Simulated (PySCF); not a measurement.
C5H7BO2.
Bonds: O1–B2, B2–O3, B2–C4, C4–C5 (double), C5–C6, C6–C7 (double), C7–C8, C4–C8. Hydrogens: H9 on O1; H10 on O3; H11 on C5; H12 on C6; H13 on C7; H14, H15 on C8.

Method used: PBE0-D3(BJ)/def2-SVP geometry optimisation, gas phase (PySCF 2.14.0).

List the bond lengths, angles and torsions at this level.

| bond | length (pm) | order |
| --- | --- | --- |
| O1–B2, B2–O3 | 136.5 | single |
| B2–C4 | 155.5 | single |
| C4=C5 | 136.2 | double |
| C5–C6 | 145.7 | single |
| C6=C7 | 135.3 | double |
| C7–C8 | 149.0 | single |
| C4–C8 | 150.2 | single |
| O1–H9, O3–H10 | 96.2 | single |
| C5–H11 | 109.5 | single |
| C6–H12 | 109.1 | single |
| C7–H13 | 109.1 | single |
| C8–H14, C8–H15 | 110.6 | single |

Bonds in one row agree within 1 pm and their mean is given. Orders are formal, as drawn. A selection of angles:
| angle | degrees |
| --- | --- |
| O1–B2–O3 | 117.8 |
| O1–B2–C4 | 123.8 |
| O3–B2–C4 | 118.4 |
| B2–C4–C5 | 128.2 |
| B2–C4–C8 | 124.7 |
| C5–C4–C8 | 107.1 |
| C4–C5–C6 | 110.6 |
| C5–C6–C7 | 108.6 |
| C6–C7–C8 | 109.1 |
| C4–C8–C7 | 104.6 |
| H9–O1–B2 | 112.9 |
| H10–O3–B2 | 111.2 |

Torsions: O1–B2–C4–C5 -4° (synperiplanar); B2–C4–C5–C6 180° (antiperiplanar); C4–C5–C6–C7 0° (synperiplanar); C5–C6–C7–C8 0° (synperiplanar); C6–C7–C8–C4 0° (synperiplanar); B2–C4–C8–C7 180° (antiperiplanar); H9–O1–B2–O3 179° (antiperiplanar); H10–O3–B2–O1 0° (synperiplanar). The mirror-image conformer, all signs reversed, is as good.

Of the pairs four or more bonds apart, C5···H9 is among the closest relative to their van der Waals radii: 2.78 Å, 96 % of the sum of Bondi's values. B2 (three-coordinate boron) is planar (angles 123.8°, 118.4° and 117.8°, sum 360.0°, 0.00 Å off the plane of its three neighbours). The C–C distances run from 1.353 Å (C6=C7, drawn double) to 1.502 Å (C4–C8, drawn single), a spread of 0.149 Å. The 5-membered ring C4–C5–C6–C7–C8 has internal angles of 104.6° to 110.6° (sum 540°, against 540° for a flat polygon); it is planar, 0.00 Å rms from its mean plane, widest ring torsion 0°.

Point group: near Cs, missed by 0.20 Å at most; the miss may be what the optimiser left on a soft mode. Not checked by PBE0-D3(BJ)/def2-SVP frequencies. One conformer, not necessarily the lowest (H–O1–B2–O3 179°, O1–B2–O3–H 0°).

Run time: the PBE0-D3(BJ)/def2-SVP geometry optimisation behind this (15 atoms in its input) took 2 min on one thread of Arm Neoverse N1, with a peak memory of 0.58 GiB. The host was shared, so the time is rough.
